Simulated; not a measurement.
CH9NSSi2 (`CS[SiH2][SiH2]N`), relaxed with RKS PBE0-D4/def2-TZVP from a PBE-D4/def2-SVP geometry. The force threshold is 0.005 eV/Å; the program also tests the step.

Charge 0, multiplicity 1.

Start:

```xyz
14

C     2.033   -0.055   -1.175
S     0.372    0.325   -1.867
Si   -0.844   -1.042   -0.684
Si   -0.824   -0.090    1.476
N    -1.151    1.626    1.290
H     2.746    0.628   -1.674
H     2.079    0.121   -0.083
H     2.326   -1.100   -1.396
H    -0.354   -2.462   -0.851
H    -2.213   -0.922   -1.302
H    -1.857   -0.665    2.409
H     0.539   -0.299    2.089
H    -0.711    2.047    0.462
H    -2.141    1.889    1.305
```

```csv
step,energy (eV),largest force (eV/Å),largest move (Å)
1,-29254.2879,0.598,0.000
2,-29254.3446,0.317,0.055
3,-29254.3522,0.173,0.060
4,-29254.3571,0.144,0.048
5,-29254.3593,0.096,0.039
6,-29254.3604,0.101,0.037
7 (rejected),-29254.3553,0.238,0.057
8,-29254.3615,0.048,0.028
9,-29254.3618,0.017,0.023
10,-29254.3619,0.005,0.018
11,-29254.3620,0.026,0.032
13,-29254.3621,0.033,0.006
15 (rejected),-29254.3572,0.548,0.193
17,-29254.3625,0.010,0.033
19,-29254.3634,0.083,0.056
21,-29254.3641,0.052,0.045
23,-29254.3649,0.065,0.048
25,-29254.3667,0.195,0.073
27,-29254.3696,0.250,0.059
29,-29254.3764,0.392,0.048
31 (rejected),-29254.3598,0.336,0.163
33,-29254.3925,0.139,0.097
35,-29254.3945,0.041,0.019
37,-29254.3947,0.019,0.011
39,-29254.3948,0.014,0.009
41,-29254.3949,0.011,0.015
43,-29254.3949,0.005,0.002
44,-29254.3949,0.001,0.001
```

End:

```xyz
14

C     1.905    0.105   -1.107
S     0.324    0.167   -1.999
Si   -0.839   -1.128   -0.750
Si   -0.926   -0.166    1.387
N    -1.082    1.514    1.077
H     2.599    0.744   -1.651
H     1.803    0.482   -0.089
H     2.301   -0.910   -1.086
H    -0.256   -2.500   -0.729
H    -2.175   -1.178   -1.401
H    -2.083   -0.667    2.181
H     0.296   -0.557    2.160
H    -0.742    1.886    0.204
H    -1.126    2.209    1.802
```

It took 92 s on 2 threads of an AMD EPYC 7R13 on a shared host and a share of an NVIDIA H100 80 GB, with 0.92 GiB of host memory at the peak.
